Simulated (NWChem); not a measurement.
System meant: InNH₅O₂F; SMILES of its parts N.[OH][In]([OH])[F]

Input file for NWChem:

```
start job
memory heap 200 mb stack 900 mb global 1100 mb
geometry units angstroms noautoz
  In     0.019622     0.182824     0.125679
  F      1.458074    -0.608054     1.235124
  O     -1.879371    -0.105292     0.702386
  H     -2.288353     0.681947     1.076194
  O      0.607774     1.682531    -1.068494
  H      1.523497     1.917209    -0.878074
  N     -0.123302    -1.725850    -1.147822
  H      0.054921    -1.626601    -2.146282
  H     -1.069714    -2.085269    -1.014208
  H      0.540589    -2.396710    -0.759493
end
basis spherical
  * library def2-svp
end
ecp
  In library def2-ecp
end
dft
  odft
  mult 2
  xc xpbe96 cpbe96
  iterations 150
  mulliken
end
task dft energy
```

End of the output:

```
 Summary of "ao basis" -> "" (spherical)
 ------------------------------------------------------------------------------
       Tag                 Description            Shells   Functions and Types
 ---------------- ------------------------------  ------  ---------------------
 *                          def2-svp                  on all atoms

 Summary of "ao basis" -> "ao basis" (spherical)
 ------------------------------------------------------------------------------
       Tag                 Description            Shells   Functions and Types
 ---------------- ------------------------------  ------  ---------------------
 In                         def2-svp                10       26   4s4p2d
 F                          def2-svp                 6       14   3s2p1d
 O                          def2-svp                 6       14   3s2p1d
 H                          def2-svp                 3        5   2s1p
 N                          def2-svp                 6       14   3s2p1d

 Summary of "ao basis" -> "ao basis" (spherical)
 ------------------------------------------------------------------------------
       Tag                 Description            Shells   Functions and Types
 ---------------- ------------------------------  ------  ---------------------
 In                         def2-svp                10       26   4s4p2d
 F                          def2-svp                 6       14   3s2p1d
 O                          def2-svp                 6       14   3s2p1d
 H                          def2-svp                 3        5   2s1p
 N                          def2-svp                 6       14   3s2p1d

  number of electrons :                   58
  multiplicity        :                    2
 ------------------------------------------------------------------------
  no. of electrons and multiplicity not compatible                  58
 ------------------------------------------------------------------------
 ------------------------------------------------------------------------
  current input line :
    28: task dft energy
 ------------------------------------------------------------------------
 ------------------------------------------------------------------------
 There is an error in the input file
 ------------------------------------------------------------------------
 For more information see the NWChem manual at https://nwchemgit.github.io

0: no. of electrons and multiplicity not compatible:Received an Error in Communication
```

### Question
Find the fault in this run and fix the input.

### Answer
The input was rejected before any calculation. Cause: the multiplicity doesn't fit the number of electrons (an even count wants an odd multiplicity, and the reverse). This input runs:
```
start job
memory heap 200 mb stack 900 mb global 1100 mb
geometry units angstroms noautoz
  In     0.019622     0.182824     0.125679
  F      1.458074    -0.608054     1.235124
  O     -1.879371    -0.105292     0.702386
  H     -2.288353     0.681947     1.076194
  O      0.607774     1.682531    -1.068494
  H      1.523497     1.917209    -0.878074
  N     -0.123302    -1.725850    -1.147822
  H      0.054921    -1.626601    -2.146282
  H     -1.069714    -2.085269    -1.014208
  H      0.540589    -2.396710    -0.759493
end
basis spherical
  * library def2-svp
end
ecp
  In library def2-ecp
end
dft
  xc xpbe96 cpbe96
  iterations 150
  mulliken
end
task dft energy
```
It converges to -497.69687 Ha (PBE/def2-SVP with def2 effective core potentials on In).
